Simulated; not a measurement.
Am II, configuration [Rn] 5f7 7s1.

Method: Dirac Kohn-Sham, PBE, spin-unpolarised, spherical densities, point nucleus; open shells are shared between the two j in proportion to 2j + 1; speed of light set to 116.481 atomic units (0.85 times the physical value, a model run); computed with a radial shooting solver on a logarithmic mesh with Libxc functionals.

Energy parts (Ry):
| part | energy |
|---|---|
| total | -64563.6269 |
| kinetic | 95323.3798 |
| electron-nucleus | -182022.0165 |
| Hartree | 23223.7989 |
| exchange-correlation | -1088.7891 |

Orbitals (lengths in bohr, moments of r in powers of bohr; r(max) is where P^2 peaks):
orbital  occ.  eigenvalue (Ry)   <1/r>    r(max)       <r^4>  small-component weight
1s1/2       2        -10059.22   162.4  0.006149   1.190e-07                2.08e-01
2s1/2       2        -1985.684   43.01   0.04083  0.00001468                5.06e-02
2p1/2       2        -1909.993   42.55   0.02689   7.890e-06                5.07e-02
2p3/2       4        -1352.184   24.12   0.04118  0.00002390                3.79e-02
3s1/2       2        -505.7691   14.71    0.1189   0.0005574                1.73e-02
3p1/2       2        -473.5215   14.48    0.1090   0.0004643                1.72e-02
3p3/2       4        -342.9574   9.654    0.1373    0.001041                1.34e-02
3d3/2       4        -298.6927   9.534    0.1047   0.0006508                1.32e-02
3d5/2       6        -277.3584   8.839    0.1115   0.0007944                1.25e-02
4s1/2       2        -132.5288   6.044    0.2681     0.01151                6.37e-03
4p1/2       2        -118.2059   5.881    0.2636     0.01158                6.21e-03
4p3/2       4        -83.43524   4.270    0.3179     0.02386                4.77e-03
4d3/2       4        -63.24675   4.079    0.3052     0.02465                4.47e-03
4d5/2       6        -58.06743   3.834    0.3194     0.02931                4.18e-03
4f5/2       6        -32.09260   3.567    0.2698     0.03001                3.69e-03
4f7/2       8        -30.76630   3.479    0.2759     0.03257                3.58e-03
5s1/2       2        -30.67183   2.619    0.5555      0.2019                2.13e-03
5p1/2       2        -24.98561   2.481    0.5694      0.2382                1.98e-03
5p3/2       4        -16.42020   1.899    0.6805      0.4965                1.47e-03
5d3/2       4         -9.04324   1.668    0.7308      0.8233                1.18e-03
5d5/2       6         -8.01035   1.574    0.7639       1.002                1.08e-03
5f5/2       3         -0.55323  0.9855    0.9719       17.24                4.69e-04
5f7/2       4         -0.44886  0.9328     1.002       25.88                4.26e-04
6s1/2       2         -5.06778   1.086     1.168       4.710                5.41e-04
6p1/2       2         -3.36477  0.9598     1.267       7.609                4.34e-04
6p3/2       4         -1.96917  0.7155     1.580       20.86                2.64e-04
7s1/2       1         -0.76236  0.3761     2.942       245.7                7.35e-05

The highest occupied level is 5f7/2 at -6.107 eV. The density falls to 0.001 e/bohr^3 at r = 4.48 bohr.

Timing: the calculation behind this took 0.23 s of wall time on one thread (processor not recorded).
